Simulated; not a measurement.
PBE against PBE0 for CoF3. Each level is taken at its own relaxed geometries (where no basis is named, def2-TZVP; DFT functionals carry a dispersion term only where D3 is named).

The structure compared is the lowest at PBE0 among those that both levels reach and that pass the checks made (modes over 15 cm⁻¹, clear bonding, no singlet with degenerate open orbitals and, where defined, T1 under 0.022 for singlets or 0.03 for open shells and <S²> within 0.1 of the pure value). Its geometry at PBE0:

```xyz
4

Co    -0.0001     0.0000    -0.0001
F      1.7188    -0.0146    -0.0050
F     -0.8466     1.4960    -0.0152
F     -0.8722    -1.4812     0.0204
```
Charge 0, spin multiplicity 5.

```csv
quantity,PBE,r2SCAN,B3LYP (VWN5),PBE0,PBE − PBE0
mean F–Co bond of the quintet (Å),1.744,1.724,1.731,1.719,+0.025
highest mode of the quintet (cm⁻¹),687,731,724,740,-53
harmonic zero-point energy of the quintet (kcal/mol),3.45,3.66,3.66,3.74,-0.29
```

Open shells are unrestricted. Only some starts were tried; other isomers or loose complexes may lie lower. Multiplicity 1 is left out (<S²> = 1.778 at PBE0). Multiplicity 3 is left out (<S²> = 2.415 at PBE0). Modes are matched by rank, not by symmetry. The multiplicity alone is fixed; the levels may sit in different spatial states. 

PBE0 is itself an approximate functional, so these are differences between two approximations. Differences are taken before rounding.
Like structures have the same bonds, angles within 12° and torsions within 30°; open shells and d-metal species must also agree within 0.045 Å and 12 % in the top mode, and such a diatomic may not be both longer by over 0.015 Å and stiffer by over 3 % at one level, to screen out the grossest mismatches of electronic state.
Bonds are judged by distance (1.2 times the sum of covalent radii, 1.32 for bridging hydrogen, 1.5 where pieces are held stiffly; atoms across a flat four-ring of two O, N, S or halogen bridges, and doubly bridged s-block atoms, are not joined).
